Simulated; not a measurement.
Pulling on the N5–H6 bond in BH6N (SMILES B.N) (multiplicity 1 held, fragments rigid). Energies count from the point at 1.016 Å.
Geometry at that point (charge 0, multiplicity 1):
```xyz
8

B      0.24111     0.71647     0.54143
H      1.06053     0.26654     1.30683
H      0.69017     1.54277    -0.21704
H     -0.78509     1.06009     1.07862
N     -0.18886    -0.56121    -0.42411
H     -0.58239    -1.31761     0.12826
H      0.61665    -0.92531    -0.92480
H     -0.88340    -0.28034    -1.11029
```

R- and RO- levels are restricted; in cc, def2 and unpolarised 6-31G sets they are followed outwards from rest. Active spaces are followed from a long bond inwards. Curves can end on different states.

Frozen-core correlation.

Run with an electronic-structure code (Gaussian basis) for Hartree–Fock, density functionals and correlated methods. Each number belongs to the level named beside it.

Energies in kcal/mol.

```json
[
 {"R (Å)": "0.813", "R-CCSDT/cc-pVDZ": "36.9", "CASSCF(2,2)/cc-pVDZ": "36.7", "SC-NEVPT2 on CASSCF(2,2)/cc-pVDZ": "37.5", "FIC-MRCISD+Q on CASSCF(2,2)/cc-pVDZ": "36.8"},
 {"R (Å)": "0.914", "R-CCSDT/cc-pVDZ": "7.8", "CASSCF(2,2)/cc-pVDZ": "7.8", "SC-NEVPT2 on CASSCF(2,2)/cc-pVDZ": "8.1", "FIC-MRCISD+Q on CASSCF(2,2)/cc-pVDZ": "7.7"},
 {"R (Å)": "1.016", "R-CCSDT/cc-pVDZ": "0.0", "CASSCF(2,2)/cc-pVDZ": "0.0", "SC-NEVPT2 on CASSCF(2,2)/cc-pVDZ": "0.0", "FIC-MRCISD+Q on CASSCF(2,2)/cc-pVDZ": "0.0"},
 {"R (Å)": "1.118", "R-CCSDT/cc-pVDZ": "3.6", "CASSCF(2,2)/cc-pVDZ": "3.3", "SC-NEVPT2 on CASSCF(2,2)/cc-pVDZ": "3.3", "FIC-MRCISD+Q on CASSCF(2,2)/cc-pVDZ": "3.6"},
 {"R (Å)": "1.219", "R-CCSDT/cc-pVDZ": "12.9", "CASSCF(2,2)/cc-pVDZ": "12.3", "SC-NEVPT2 on CASSCF(2,2)/cc-pVDZ": "12.4", "FIC-MRCISD+Q on CASSCF(2,2)/cc-pVDZ": "13.1"},
 {"R (Å)": "1.372", "R-CCSDT/cc-pVDZ": "31.3", "CASSCF(2,2)/cc-pVDZ": "29.8", "SC-NEVPT2 on CASSCF(2,2)/cc-pVDZ": "30.6", "FIC-MRCISD+Q on CASSCF(2,2)/cc-pVDZ": "31.5"},
 {"R (Å)": "1.524", "R-CCSDT/cc-pVDZ": "50.1", "CASSCF(2,2)/cc-pVDZ": "47.6", "SC-NEVPT2 on CASSCF(2,2)/cc-pVDZ": "49.5", "FIC-MRCISD+Q on CASSCF(2,2)/cc-pVDZ": "50.4"},
 {"R (Å)": "1.778", "R-CCSDT/cc-pVDZ": "76.7", "CASSCF(2,2)/cc-pVDZ": "72.4", "SC-NEVPT2 on CASSCF(2,2)/cc-pVDZ": "76.8", "FIC-MRCISD+Q on CASSCF(2,2)/cc-pVDZ": "77.0"},
 {"R (Å)": "2.032", "R-CCSDT/cc-pVDZ": "95.0", "CASSCF(2,2)/cc-pVDZ": "89.0", "SC-NEVPT2 on CASSCF(2,2)/cc-pVDZ": "95.9", "FIC-MRCISD+Q on CASSCF(2,2)/cc-pVDZ": "95.1"},
 {"R (Å)": "2.337", "R-CCSDT/cc-pVDZ": "107.0", "CASSCF(2,2)/cc-pVDZ": "99.9", "SC-NEVPT2 on CASSCF(2,2)/cc-pVDZ": "108.9", "FIC-MRCISD+Q on CASSCF(2,2)/cc-pVDZ": "107.1"},
 {"R (Å)": "2.743", "R-CCSDT/cc-pVDZ": "113.2", "CASSCF(2,2)/cc-pVDZ": "105.5", "SC-NEVPT2 on CASSCF(2,2)/cc-pVDZ": "115.6", "FIC-MRCISD+Q on CASSCF(2,2)/cc-pVDZ": "113.3"},
 {"R (Å)": "3.251", "R-CCSDT/cc-pVDZ": "115.1", "CASSCF(2,2)/cc-pVDZ": "107.3", "SC-NEVPT2 on CASSCF(2,2)/cc-pVDZ": "117.8", "FIC-MRCISD+Q on CASSCF(2,2)/cc-pVDZ": "115.3"}
]
```

Doubts at one or more of the structures used: a restricted determinant that unrestricted orbitals would lower (R-CCSDT/cc-pVDZ); other coupled-cluster roots lie near (R-CCSDT/cc-pVDZ).

The program is a code for electronic structure.
